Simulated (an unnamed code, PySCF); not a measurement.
Gas-phase reaction R1 → P1, each structure at its B3LYP-D3(BJ)/def2-TZVP stationary point, reached from a drawn start; harmonic modes at that level show minima.
R1, FH7OSn2 (SMILES F.[SnH3][O][SnH3]) (charge 0, multiplicity 1):
```xyz
11

O      0.115    -0.257    -0.170
Sn    -1.826    -0.372     0.260
H     -2.124    -2.032     0.486
H     -2.651     0.299    -1.076
H     -2.039     0.558     1.681
Sn     1.482     1.129     0.249
H      0.610     2.585     0.467
H      2.510     1.153    -1.108
H      2.253     0.620     1.685
H      0.665    -1.468    -0.985
F      1.005    -2.215    -1.488
```
P1, FH7OSn2 (SMILES [F][SnH3].[OH][SnH3]) (charge 0, multiplicity 1):
```xyz
11

Sn    -1.5527    -0.5872     1.4090
H     -0.9875    -1.7070     0.2572
H     -2.5647     0.6597     0.8565
H     -2.2031    -1.3883     2.7793
F      0.0240     0.2472     2.2343
Sn     1.4348     0.2899    -1.6786
H      2.7487     1.3810    -1.7679
H      0.5133     0.2333    -3.1103
H      1.9312    -1.2612    -1.1533
O      0.1340     1.0049    -0.3525
H      0.5221     1.1274     0.5263
```

P less R. No zero-point or thermal terms; no spin–orbit coupling. One arrangement of each flexible species, with no search for the lowest. No counterpoise correction.

Cores are frozen in the correlated methods. In cc and def2 sets filled d and f shells under p-block atoms count as core.

The values were computed with the unnamed code (Gaussian orbitals); PySCF for M06-2X and the D3/D4 terms. All values are computed, each at the level named. Elements past Kr take the def2 small-core potentials, without spin–orbit coupling.

```csv
level,reaction energy (eV)
HF/def2-QZVPPD,-0.184
BLYP-D3(BJ)/def2-TZVPPD,-0.119
BLYP-D4/def2-TZVPPD,-0.124
B97M-V/def2-TZVPPD,-0.239
PBE0/def2-TZVPPD,-0.093
M06-2X/def2-TZVPPD,-0.150
CAM-B3LYP-D3(BJ)/def2-TZVPPD,…
B2PLYP/def2-TZVPPD,…
CCSD(T)/def2-TZVPPD,…
```

Problem. Complete the blanks.

Solution. 
- CAM-B3LYP-D3(BJ)/def2-TZVPPD, reaction energy (eV): -0.109
- B2PLYP/def2-TZVPPD, reaction energy (eV): -0.106
- CCSD(T)/def2-TZVPPD, reaction energy (eV): -0.110

The unnamed code is an electronic-structure program.
